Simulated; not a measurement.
Reactions of `[SiH3]C=CCCl`.

Isolated molecules relaxed with PBE0-D4/def2-TZVP; ΔE leaves out vibrations. CBS: MP2 limit from def2 TZ/QZ plus the TZ coupled-cluster correction, frozen cores. This one scheme is used for every species. Double bonds are as drawn, so ΔE can hold a change between cis and trans. Functionals use def2-TZVPP. For Br outer-core shells are correlated without core-valence functions, which leaves a few kJ/mol of doubt a bond. Scalar relativity is left out up to krypton. Each species was taken in one conformer, which may not be the lowest.

```tsv
reaction	PBE-D4 (kcal/mol)	r2SCAN-D4 (kcal/mol)	MP2/CBS(def2) (kcal/mol)	CCSD(T)/CBS(def2) (kcal/mol)
`[SiH3]/C=C\CCl` + `[OH][Al]([SH])[SH]` → `[SiH3][O][Al]([SH])[SH]` + `C=CCCl`	-23.4	-26.9	-27.6	-27.5
`[SiH3]/C=C\CCl` + `[OH][Al]([SH])[Cl]` → `[SiH3][O][Al]([SH])[Cl]` + `C=CCCl`	-22.5	-26.1	-26.8	-26.9
`[SiH3]/C=C\CCl` + `OB(O)[SiH3]` → `OB([SiH3])O[SiH3]` + `C=CCCl`	-21.4	-24.5	-25.2	-25.1
`[SiH3]/C=C\CCl` + `OB(S)Cl` → `[SiH3]OB(S)Cl` + `C=CCCl`	-17.3	-20.2	-21.6	-21.3
`[SiH3]/C=C\CCl` + `C=COC` → `C=COCCCl` + `C=C[SiH3]`	0.9	-0.1	-0.5	-1.2
`[SiH3]/C=C\CCl` + `NB(O)O[SiH3]` → `NB(O[SiH3])O[SiH3]` + `C=CCCl`	-19.2	-21.9	-22.5	-22.4
`[SiH3]/C=C\CCl` + NH₃ → `N/C=C/[SiH3]` + `CCl`	-2.5	-2.9	0.8	0.9
`[SiH3]/C=C\CCl` + `[SiH3]Br` → `ClC[SiH2]Br` + `C=C[SiH3]`	-4.8	-5.3	-6.0	-5.8
`[SiH3]/C=C\CCl` + H–F → `F/C=C/[SiH3]` + `CCl`	5.8	4.7	11.6	9.3
`[SiH3]/C=C\CCl` + `S[SiH]1CO1` → `[SiH3]S[SiH]1CO1` + `C=CCCl`	-15.5	-16.1	-17.0	-16.0
```

Largest T1 diagnostic: 0.014, for `OB([SiH3])O[SiH3]`.

Wall-clock times of runs on species here (2 to 14 atoms): PBE-D4/def2-TZVPP single point (24 runs), 0.2 to 7.5 s each on 2 to 4 threads, plus one NVIDIA H100 GPU for 2 of the runs; PBE0-D4/def2-TZVP vibrational analysis (19 runs), 1.2 s to 3.3 min each on 2 to 4 threads. They ran on various AMD EPYC, Arm Neoverse and Intel Xeon processors (where recorded). Some hosts and some GPUs were shared, so the times are rough. The program was a development build.
